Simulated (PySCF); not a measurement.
C3H8B (charge -1).
Bonds: B1–C2, C2–C3, C3–C4, C2–C4. Hydrogens: H5, H6, H7 on B1; H8 on C2; H9, H10 on C3; H11, H12 on C4.

The closed-shell ground state was solved at several levels (PySCF, density fitting, gas phase, non-relativistic). Isolated species at its PBE0-D3(BJ)/def2-SVP geometry, gas phase. The geometry's basis has no diffuse functions, a weakness for an anion. No diffuse functions stand in pcJ-1, pcSseg-1 and pcSseg-2, which bears on an anion's orbital energies.

```
            level  basis functions  total energy (Eh)  HOMO (eV)  LUMO (eV)  gap (eV)
wB97X-D/def2-SVPD              144          -143.8241      -3.67       6.03      9.70
    PBE0/pcSseg-1              108          -143.7587      -1.68       5.75      7.43
    PBE0/pcSseg-2              256          -143.8307      -1.79       4.51      6.30
```

Task: What might B3LYP/pcJ-1 (188 basis functions) give for the same quantities?

Result: Total energy -143.9850 Eh, HOMO -1.52 eV, LUMO 5.46 eV, gap 6.98 eV.

Task: Over all these levels, which gives the widest orbital gap and which the narrowest?

Result: wB97X-D/def2-SVPD (range-separated hybrid) has the widest, 9.70 eV, and PBE0/pcSseg-2 (global hybrid, 25 % exact exchange) the narrowest, 6.30 eV. Functional and basis both differ between the two, so the spread mixes both effects.

Note: wB97X-D ran without an empirical dispersion term, which enters the total energy and its gradient alone.

Wall-clock times with 12 atoms in the input: PBE0/pcSseg-1 NMR shielding, 6.1 s; B3LYP/pcJ-1 indirect spin-spin coupling, 13 s; PBE0/pcSseg-2 NMR shielding, 21 s; TDDFT wB97X-D/def2-SVPD, 65 s. They ran on one thread (processor not recorded). Each time covers all that its run computed.
